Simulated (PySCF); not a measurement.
## How methods differ on the ionisation energy of Cm⁶⁷⁺

Cm⁶⁷⁺ [Ar] 3d10 4s1 (2S) → Cm⁶⁸⁺ [Ar] 3d10 (1S), as a difference of total energies. All numbers are calculated (PySCF 2.14, the spin-free X2C one-electron Hamiltonian (Gaussian nucleus), in an even-tempered Gaussian basis (17 s from 11 bohr⁻², ratio 2.5; 14 p from 15 bohr⁻², ratio 2.5; 7 d from 26 bohr⁻², ratio 2.5; 4 f from 65 bohr⁻², ratio 2.7; 4 g from 98 bohr⁻², ratio 2.7)). Correlated levels: outer shells: [Ne] frozen; virtual orbitals above 40 to 60 times the deepest correlated orbital energy dropped. The calculations carry no spin-orbit coupling.

| method | ionisation energy (eV) |
| --- | --- |
| UHF | 5195.0 |
| LDA | 5205.5 |
| PBE | 5208.0 |
| PBE0 | 5204.9 |
| r2SCAN | 5198.9 |
| MN15 | 5201.9 |
| r2SCAN0 | 5198.2 |
| MP2 (outer shells) | 5196.6 |
| SCS-MP2 (outer shells) | 5196.3 |

Breit and QED terms and the two-electron picture change are absent.

For comparison: 5200 ± 40 eV (theoretical estimate listed by NIST; NIST Atomic Spectra Database, ionization energies).
